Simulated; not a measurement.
Reactions of C₂H₈O₄Si, SMILES `CCO[Si](O)(O)O`.

Program: an electronic-structure code. Geometries: PBE0-D4/def2-TZVP. ΔE: electronic, gas phase. CCSD(T)/CBS adds triple-zeta CCSD(T) − MP2 to the extrapolated MP2 energy (def2 sets, frozen cores). This one scheme is used for every species. Each species was taken in one conformer, which may not be the lowest.

| reaction | CCSD/CBS(def2) (kcal/mol) | CCSD(T)/CBS(def2) (kcal/mol) |
| --- | --- | --- |
| `CCO[Si](O)(O)O` + `CNC` → `CN(C)[Si](O)(O)O` + `CCO` | 13.6 | 13.0 |
| `CCO[Si](O)(O)O` + `O[SiH](O)N[SiH2]F` → `CN([SiH2]F)[SiH](O)O` + `CO[Si](O)(O)O` | 16.3 | 16.0 |
| `CCO[Si](O)(O)O` + `N=C=CO` → `CCN=C=CO` + `O[Si](O)(O)O` | -7.7 | -7.9 |
| `CCO[Si](O)(O)O` + `O[SiH2]F` → `O[Si](O)(O)O[SiH2]F` + `CCO` | -3.7 | -3.3 |
| `CCO[Si](O)(O)O` + NH₃ → `N[Si](O)(O)O` + `CCO` | 12.2 | 12.3 |
| `CCO[Si](O)(O)O` + `CNN` → `CN(C)N` + `CO[Si](O)(O)O` | 8.0 | 7.6 |
| `CCO[Si](O)(O)O` + `CS[SiH3]` → `CC[SiH2]SC` + `O[Si](O)(O)O` | -19.0 | -19.4 |

Largest T1 diagnostic: 0.014, for `N=C=CO`.

Wall times of runs on species here: PBE0-D4/def2-TZVP vibrational analysis (11 runs), 7.5 s to 4.1 min each. They ran on 2 to 4 threads of various AMD EPYC and Arm Neoverse processors (where recorded), plus one NVIDIA H100 GPU for one of the runs. Some shared hosts and GPUs; development build.
